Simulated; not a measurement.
Charge is removed step by step from the 4p down level of neutral roentgenium, starting from [Ar] 3d10 4s2 4p(up 3, down 3) 4d10 4f14 5s2 5p6 5d10 5f14 6s2 6p6 6d10 7s1. All-electron calculation, scalar-relativistic Kohn-Sham, LDA (Slater exchange, Perdew-Wang correlation), spin-polarised, spherical densities, point nucleus; open shells are filled with parallel spins first (spin-orbit coupling, left out, can overturn this in heavy ions). Program: a radial shooting solver on a logarithmic mesh with Libxc functionals.

\begin{tabular}{lrrr}
removed (e) & E - E(0) (eV) & eigenvalue (eV) & E minus straight line (eV) \\ \hline
0 & 0.000 & -2073.9 & 0.000 \\
0.125 & 258.88 & -2079.3 & -2.410 \\
0.25 & 518.44 & -2084.8 & -4.142 \\
0.375 & 778.68 & -2090.3 & -5.190 \\
0.5 & 1039.6 & -2095.8 & -5.549 \\
0.625 & 1301.2 & -2101.4 & -5.214 \\
0.75 & 1563.6 & -2107.0 & -4.181 \\
0.875 & 1826.6 & -2112.7 & -2.444 \\
1 & 2090.3 & -2118.3 & 0.000 \\
\end{tabular}

Removing the whole electron costs 2090.3 eV by Delta-SCF, against 2073.9 eV from minus the eigenvalue at the starting occupation. Slater's transition state (half an electron removed) gives 2095.8 eV. Integrating minus the eigenvalue over the occupation (Janak's theorem) gives 2095.9 eV. In this scalar-relativistic scheme the density is built from large components alone, so the theorem holds only approximately. The mean slope of the eigenvalue, de/dn, is 44.4 eV per electron.

Time and hardware: 9 timed runs behind this took 0.38 to 0.4 s of wall time each (median 0.39 s), on one thread (processor not recorded).
